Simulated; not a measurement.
Ideal-gas functions of `[OH][Ga][Cl]` radical at 400 K and 1 bar, from a frequency run at PBE0-D4/def2-TZVP.

Molar mass 122.18 g/mol, point group Cs (symmetry number 1), electronic degeneracy 2, moments of inertia 28.03, 157.237, 185.267 u Å². Harmonic wavenumbers (cm⁻¹, unscaled): 146, 300, 385, 666, 813, 3852.

Use S(trans) = R[1.5 ln M + 2.5 ln T − 1.1517]; rotational temperatures θ = 24.2544 K / I; S(rot) = R[ln(√π/σ · √(T³/θAθBθC)) + 1.5]; for each mode x = 1.438777 ν̃/T, S = R[x/(eˣ − 1) − ln(1 − e⁻ˣ)] and H = RT x/(eˣ − 1); 1 cm⁻¹ = 0.0119627 kJ/mol; R = 8.31446 J/(mol·K).

Q: By hand: the entropy, in J/(mol·K).

A: Translation 174.9. Rotation: θ = 0.8653, 0.1543, 0.1309 K, giving 108.8. Vibration, mode by mode: 13.76, 8.07, 6.24, 2.79, 1.84, 0.00, in all 32.7. Electronic 5.8. Sum 322.2 J/(mol·K).

Q: By hand: H − E and G − E in kJ/mol, counted from the electronic energy.

A: Zero-point energy ½ × 6162 × 0.0119627 = 36.9; thermal vibration 7.3; translation, rotation and pV give 4 RT = 13.3. H − E = 57.5 kJ/mol, and G − E = 57.5 − 400 × 322.2/1000 = -71.4 kJ/mol.

Vibration gives 10 % of the entropy, 13.8 J/(mol·K) of it from the mode under 150 cm⁻¹: soft modes count most, and the harmonic formula is weakest for them. The sum counts one conformer and one mirror image; others add a mixing term.

Wall times of runs on this molecule (4 atoms): PBE0-D4/def2-TZVP relaxation, 46 s; PBE0-D4/def2-TZVP vibrational analysis, 2.3 min. They ran on 2 threads (processor not recorded). The program was a development build.
